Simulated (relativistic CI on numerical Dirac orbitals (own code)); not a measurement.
Calculated at this level of theory: Dirac-Coulomb-Breit CI, orbitals from a KLI potential per configuration, model QED, unscaled Slater integrals (own radial code, finite nucleus).

CI space (outside the closed core 1s2): 2s2.2p3, 2s.2p4, 2p5, 2s2.2p2.3s, 2s2.2p2.3p, 2s2.2p2.3d, 2p4.3s, 2s.2p3.3s, 2p4.3p, 2p4.3d, 2s2.2p2.4s, 2s.2p3.3p, 2s2.2p2.4p, 2s2.2p.3s2, 2s2.2p2.4d, 2s2.2p2.4f, 2s.2p3.3d, 2s2.2p.3s.3p, 2s2.2p.3s.3d, 2s2.2p2.5s, 2s2.2p.3p2, 2s2.2p2.5p, 2s2.2p2.5d, 2s2.2p2.5f, 2s2.2p2.5g, 2s2.2p.3p.3d, 2s2.2p.3d2, 2s.2p2.3s2, 2s.2p3.4s, 2s.2p3.4p, 2s.2p2.3s.3p, 2s.2p3.4d, 2s.2p3.4f, 2s.2p2.3s.3d, 2s.2p2.3p2, 2s.2p2.3p.3d. Levels of other configurations are missing.

At this charge energies of transitions that change n are usually good to better than 1 %, and those within a shell (Δn = 0) to a few per cent.

Outline of the computed level scheme of Rg CV. Lowest level of each configuration: 2s2.2p3 2P°_3/2 at 0.0 eV; 2s.2p4 4P_5/2 at 11221.3 eV; 2s2.2p2.3s 4P_1/2 at 18719.2 eV; 2s2.2p2.3p 2P°_1/2 at 18911.5 eV; 2s2.2p2.3d 2D_3/2 at 22181.9 eV; 2p5 2P°_3/2 at 22786.7 eV; 2s2.2p2.4s 4P_1/2 at 28526.9 eV; 2s2.2p2.4p 2P°_1/2 at 28603.5 eV; 2s.2p3.3s 4P°_5/2 at 29927.9 eV.

Some strong electric-dipole decays among the lowest 37 levels: 2s2.2p2.3d 2D_5/2 → 2s2.2p3 2P°_3/2 (8.0e+15 s⁻¹); 2s2.2p2.3s 4P_1/2 → 2s2.2p3 2P°_3/2 (2.1e+15 s⁻¹); 2s2.2p2.3s 2P_1/2 → 2s2.2p3 4S°_3/2 (1.8e+15 s⁻¹); 2s.2p4 2P_3/2 → 2s2.2p3 2P°_3/2 (1.7e+15 s⁻¹); 2p5 2P°_3/2 → 2s.2p4 2P_3/2 (1.7e+15 s⁻¹); 2s2.2p2.3s 2D_3/2 → 2s2.2p3 2D°_5/2 (1.5e+15 s⁻¹); 2s.2p3.3s 2P°_3/2 → 2s.2p4 4P_5/2 (1.5e+15 s⁻¹); 2s.2p4 2P_1/2 → 2s2.2p3 4S°_3/2 (1.4e+15 s⁻¹).

LS names give the leading component of a level, which can be under half, so a name can repeat, a term be missing and a line seem to break the LS rules.

Run time: the run behind this took 1.9 s on one thread (processor not recorded).
